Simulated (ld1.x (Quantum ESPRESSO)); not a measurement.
# PW91 ultrasoft dataset for C, non-relativistic all-electron reference.

Input for ld1.x (Quantum ESPRESSO) 7.5:

```
&input
   title='C', zed=6., rel=0, dft='PW91', iswitch=3,
   config='[He] 2s2 2p0.5 3d-2',
   nld=3, rlderiv=2.90, eminld=-4.0, emaxld=5.0, deld=0.02
 /
 &inputp
   pseudotype=3, tm=.true., lloc=-1, rcloc=1.00,
   nlcc=.true., new_core_ps=.true.,
   file_pseudopw='C.UPF', file_wfcaegen='ae.wfc', file_wfcncgen='nc.wfc', file_beta='beta', file_chi='chi', file_wfcusgen='us.wfc'
 /
5
2S  1  0   2.00   0.00  1.00  1.25  0.0
2S  1  0   0.00  -1.65  1.00  1.25  0.0
2P  2  1   0.50   0.00  2.35  2.65  0.0
2P  2  1   0.00  -1.10  2.35  2.65  0.0
3D  3  2  -2.00   0.25  2.25  2.50  0.0
 &test
   configts(1)='2s2 2p0.5'
 /
```

Command:

```bash
ld1.x < C.in > C.out
```

Resulting log (shortened: banner, matrices, multipoles, cross overlaps and the repeated all-electron block are left out):

```
Program LD1 v.7.5

     !!!!!!!!!!!!!!!!!!! WARNING !!!!!!!!!!!!!!!!!!!!!!!
     Message from routine ld1_readin:
     US requires at least two energies per channel 3D
     !!!!!!!!!!!!!!!!!!!!!!!!!!!!!!!!!!!!!!!!!!!!!!!!!!!
     --------------------------- All-electron run ----------------------------

     C

     atomic number is  6.00
     dft =PW91   lsd =0 sic =0 latt =0  beta=0.20 tr2=1.0E-14
     Exchange-correlation= PW91
                           (   1   4   2   2   0   0   0)
     mesh =1073 r(mesh) = 100.30751 a.u. xmin = -7.00 dx = 0.01250
     1 Ry =  13.60569312 eV

     n l     nl                  e(Ry)          e(Ha)          e(eV)
     1 0     1S 1( 2.00)       -21.9109       -10.9555      -298.1130
     2 0     2S 1( 2.00)        -2.4132        -1.2066       -32.8327
     2 1     2P 1( 0.50)        -1.7730        -0.8865       -24.1230

     final scf error:  4.8E-15 reached in  19 iterations

     Etot =     -74.002929 Ry,     -37.001465 Ha,   -1006.861142 eV

     Ekin =      73.801137 Ry,      36.900569 Ha,    1004.115629 eV
     Encl =    -165.641085 Ry,     -82.820543 Ha,   -2253.661777 eV
     Eh   =      27.029508 Ry,      13.514754 Ha,     367.755185 eV
     Exc  =      -9.192489 Ry,      -4.596244 Ha,    -125.070179 eV

     normalization and overlap integrals

     s(1S/1S) =  1.000000  <r> =   0.2704  <r2> =    0.0990  r(max) =   0.1730
     s(2S/2S) =  1.000000  <r> =   1.4108  <r2> =    2.3584  r(max) =   1.1425
     s(2P/2P) =  1.000000  <r> =   1.4038  <r2> =    2.4433  r(max) =   1.0600

     ------------------------ End of All-electron run ------------------------

     --------------------- Generating US pseudopotential ---------------------

      Generating local potential from pseudized AE potential:
      Matching radius rcloc =   1.0000

      Local pseudo, rcloc= 1.008 Estimated cut-off energy=    22.45 Ry

      Computing core charge for nlcc:

       r > 0.55 : true rho core
      Core charge pseudized with two Bessel functions
      Integrated core pseudo-charge :   1.05

      Wfc   2S  rcut= 1.008  Using Troullier-Martins method
      Wfc-us  2S rcutus= 1.263  Estimated cut-off energy=    28.53 Ry

      Wfc   2S  rcut= 1.008  Using Troullier-Martins method
      Wfc-us  2S rcutus= 1.263  Estimated cut-off energy=    30.07 Ry

      Wfc   2P  rcut= 2.359  Using Troullier-Martins method
      Wfc-us  2P rcutus= 2.673  Estimated cut-off energy=    11.75 Ry

      Wfc   2P  rcut= 2.359  Using Troullier-Martins method
      Wfc-us  2P rcutus= 2.673  Estimated cut-off energy=    21.85 Ry

      Wfc   3D  rcut= 2.244  Using Troullier-Martins method
      Wfc-us  3D rcutus= 2.480  Estimated cut-off energy=    18.34 Ry

     ------------------- End of pseudopotential generation -------------------

     Computing logarithmic derivative in   2.89942
     Computing logarithmic derivative in   2.89942
     Computing the partial wave expansion
     R is outside the sphere for l=    0 j= 0.00
     R is outside the sphere for l=    0 j= 0.00
     R is outside the sphere for l=    1 j= 0.00
     R is outside the sphere for l=    1 j= 0.00
     R is outside the sphere for l=    2 j= 0.00

     ---------------------- Testing the pseudopotential ----------------------

     C

     atomic number is  6.00   valence charge is  4.00
     dft =PW91   lsd =0 sic =0 latt =0  beta=0.20 tr2=1.0E-14
     mesh =1073 r(mesh) = 100.30751 xmin = -7.00 dx = 0.01250

     n l     nl             e AE (Ry)        e PS (Ry)    De AE-PS (Ry)
     1 0     2S   1( 2.00)       -2.41316       -2.41316        0.00000
     2 1     2P   1( 0.50)       -1.77301       -1.77301        0.00000

     eps = 1.8E-17  iter =  1

     Etot =     -74.002929 Ry,     -37.001465 Ha,   -1006.861142 eV
     Etotps =   -11.427774 Ry,      -5.713887 Ha,    -155.482792 eV

     Ekin =       2.795260 Ry,       1.397630 Ha,      38.031450 eV
     Encl =     -16.406898 Ry,      -8.203449 Ha,    -223.227217 eV
     Ehrt =       3.981325 Ry,       1.990663 Ha,      54.168688 eV
     Ecxc =      -4.133581 Ry,      -2.066790 Ha,     -56.240232 eV
     (Ecc =      -2.198359 Ry,      -1.099179 Ha,     -29.910193 eV)
     Epseu=       2.336119 Ry,       1.168060 Ha,      31.784519 eV

     ---------------------- End of pseudopotential test ----------------------
```

The ghost test of this file was not conclusive. Its overlap operator is not positive definite in a basis up to 400 Ry (lowest eigenvalue p -4.91), so the file is unfit for use: the generalised eigenproblem breaks down once the basis is large enough, and its test numbers describe a broken file.

Generation and configuration tests took about 2.5 s on one core of a shared server CPU.

Transferability test of the new file with ld1.x, input:

```
&input
   title='C', zed=6., rel=0, dft='PW91', iswitch=2,
   config='[He] 2s2 2p0.5 3d-2'
 /
 &test
   file_pseudo='C.UPF', nconf=8,
   configts(1)='2s2 2p0.5',
   configts(2)='2s2 2p2',
   configts(3)='2s2 2p1',
   configts(4)='2s2 2p0',
   configts(5)='2s1 2p2',
   configts(6)='2s0 2p4',
   configts(7)='2s2 2p1.5',
   configts(8)='2s1 2p3'
 /
```

```bash
ld1.x < C.test.in > C.test.out
```

Pseudopotential blocks of its output, shortened (energy terms left out):

```
     ---------------------- Testing the pseudopotential ----------------------

     n l     nl             e AE (Ry)        e PS (Ry)    De AE-PS (Ry)
     1 0     2S   1( 2.00)       -2.41316       -2.41316       -0.00000
     2 1     2P   1( 0.50)       -1.77301       -1.77301       -0.00000

     eps = 2.4E-17  iter =  1

     Etot =     -74.002929 Ry,     -37.001465 Ha,   -1006.861143 eV
     Etotps =   -11.427774 Ry,      -5.713887 Ha,    -155.482792 eV

     ---------------------- End of pseudopotential test ----------------------

          ---------------------- Testing the pseudopotential ----------------------

     n l     nl             e AE (Ry)        e PS (Ry)    De AE-PS (Ry)
     1 0     2S   1( 2.00)       -1.01317       -0.95835       -0.05482  !
     2 1     2P   1( 2.00)       -0.39294       -0.32936       -0.06358  !

     eps = 6.7E-15  iter = 14

     Etot =     -75.561380 Ry,     -37.780690 Ha,   -1028.064949 eV
     Etotps =   -12.954206 Ry,      -6.477103 Ha,    -176.250948 eV
     dEtot_ae =      -1.558451 Ry
     dEtot_ps =      -1.526431 Ry,   Delta E=      -0.032020 Ry

     ---------------------- End of pseudopotential test ----------------------

          ---------------------- Testing the pseudopotential ----------------------

     n l     nl             e AE (Ry)        e PS (Ry)    De AE-PS (Ry)
     1 0     2S   1( 2.00)       -1.89650       -1.88870       -0.00780  !
     2 1     2P   1( 1.00)       -1.25557       -1.25174       -0.00382

     eps = 4.9E-15  iter = 10

     Etot =     -74.757895 Ry,     -37.378948 Ha,   -1017.132984 eV
     Etotps =   -12.182963 Ry,      -6.091481 Ha,    -165.757653 eV
     dEtot_ae =      -0.754966 Ry
     dEtot_ps =      -0.755188 Ry,   Delta E=       0.000222 Ry

     ---------------------- End of pseudopotential test ----------------------

          ---------------------- Testing the pseudopotential ----------------------

     n l     nl             e AE (Ry)        e PS (Ry)    De AE-PS (Ry)
     1 0     2S   1( 2.00)       -2.97114       -2.96008       -0.01107  !
     2 1     2P   1( 0.00)       -2.34017       -2.31668       -0.02349  !

     eps = 6.5E-15  iter =  7

     Etot =     -72.976600 Ry,     -36.488300 Ha,    -992.897226 eV
     Etotps =   -10.406331 Ry,      -5.203165 Ha,    -141.585343 eV
     dEtot_ae =       1.026329 Ry
     dEtot_ps =       1.021444 Ry,   Delta E=       0.004885 Ry

     ---------------------- End of pseudopotential test ----------------------

          ---------------------- Testing the pseudopotential ----------------------

     n l     nl             e AE (Ry)        e PS (Ry)    De AE-PS (Ry)
     1 0     2S   1( 1.00)       -1.90304       -1.89425       -0.00879  !
     2 1     2P   1( 2.00)       -1.26212       -1.25764       -0.00448

     eps = 8.3E-15  iter =  9

     Etot =     -74.116956 Ry,     -37.058478 Ha,   -1008.412560 eV
     Etotps =   -11.546185 Ry,      -5.773092 Ha,    -157.093844 eV
     dEtot_ae =      -0.114027 Ry
     dEtot_ps =      -0.118410 Ry,   Delta E=       0.004383 Ry

     ---------------------- End of pseudopotential test ----------------------

          ---------------------- Testing the pseudopotential ----------------------

     n l     nl             e AE (Ry)        e PS (Ry)    De AE-PS (Ry)
     1 0     2S   1( 0.00)       -1.07442       -0.98717       -0.08725  !
     2 1     2P   1( 4.00)       -0.45138       -0.35993       -0.09145  !

     eps = 5.2E-15  iter = 15

     Etot =     -74.317779 Ry,     -37.158889 Ha,   -1011.144893 eV
     Etotps =   -11.697838 Ry,      -5.848919 Ha,    -159.157190 eV
     dEtot_ae =      -0.314850 Ry
     dEtot_ps =      -0.270063 Ry,   Delta E=      -0.044787 Ry

     ---------------------- End of pseudopotential test ----------------------

          ---------------------- Testing the pseudopotential ----------------------

     n l     nl             e AE (Ry)        e PS (Ry)    De AE-PS (Ry)
     1 0     2S   1( 2.00)       -1.42708       -1.39596       -0.03112  !
     2 1     2P   1( 1.50)       -0.79315       -0.76183       -0.03132  !

     eps = 7.9E-15  iter = 14

     Etot =     -75.267655 Ry,     -37.633828 Ha,   -1024.068621 eV
     Etotps =   -12.684670 Ry,      -6.342335 Ha,    -172.583725 eV
     dEtot_ae =      -1.264726 Ry
     dEtot_ps =      -1.256895 Ry,   Delta E=      -0.007831 Ry

     ---------------------- End of pseudopotential test ----------------------

          ---------------------- Testing the pseudopotential ----------------------

     n l     nl             e AE (Ry)        e PS (Ry)    De AE-PS (Ry)
     1 0     2S   1( 1.00)       -1.04566       -0.97295       -0.07272  !
     2 1     2P   1( 3.00)       -0.42380       -0.34473       -0.07907  !

     eps = 2.8E-15  iter = 15

     Etot =     -74.940270 Ry,     -37.470135 Ha,   -1019.614319 eV
     Etotps =   -12.325579 Ry,      -6.162790 Ha,    -167.698049 eV
     dEtot_ae =      -0.937341 Ry
     dEtot_ps =      -0.897805 Ry,   Delta E=      -0.039536 Ry

     ---------------------- End of pseudopotential test ----------------------
```
